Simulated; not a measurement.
## Strength of the C–B bond: B(CH3)(SH)2 → CH3 + B(SH)2

Species: B(CH3)(SH)2, singlet; CH3 (methyl radical) `[CH3]`, doublet; B(SH)2, doublet. 

Shapes, held fixed at every level: PBE0-D4/def2-TZVP. Flexible molecules stand in one conformer, not always the lowest. Programs: an electronic-structure code. Electronic energies: no zero-point or thermal term.

```csv
level,kind,ΔE (kJ/mol),less CCSD(T)/CBS estimate,core time (sum over the molecules)
PBE-D4/def2-TZVPP,GGA,+437.1,-13.6,17 s
r2SCAN-D4/def2-TZVPP,meta-GGA,+413.0,-37.7,21 s
B3LYP-D4/def2-TZVPP,global hybrid,+430.0,-20.7,32 s
PBE0-D4/def2-TZVPP,global hybrid,+437.4,-13.3,13 s
wB97M-V/def2-TZVPP,range-separated hybrid,+457.7,+7.0,60 s
wB97X-V/def2-TZVPP,range-separated hybrid,+455.9,+5.2,52 s
MP2/def2-TZVPP,perturbation theory,+458.9,+8.2,–
CCSD(T)/CBS estimate,coupled cluster or CI,+450.7,0.0,4.8 min
```

The highest level, CCSD(T)/CBS estimate, gives ΔE = +450.7 kJ/mol; the levels span +413.0 to +458.9. The column of differences is taken from that level and isn't an error. No measured value is set beside it here. Open shells run unrestricted unless RO is named. The CBS estimate extrapolates MP2 from def2-TZVPP and def2-QZVPP and adds CCSD(T) − MP2 in the triple-zeta set, cores frozen. Core time is wall time times threads, on shared x86 and Arm servers, and rough.

Run times: 23 of the runs behind this (inputs of 4 to 9 atoms) took 0.35 to 42 s of wall time each (median 3.7 s), on 2 threads of AMD EPYC 7R13 (where recorded), plus one NVIDIA H100 GPU for 2 of the runs. Some hosts and some GPUs were shared with other jobs. The program was a development build.
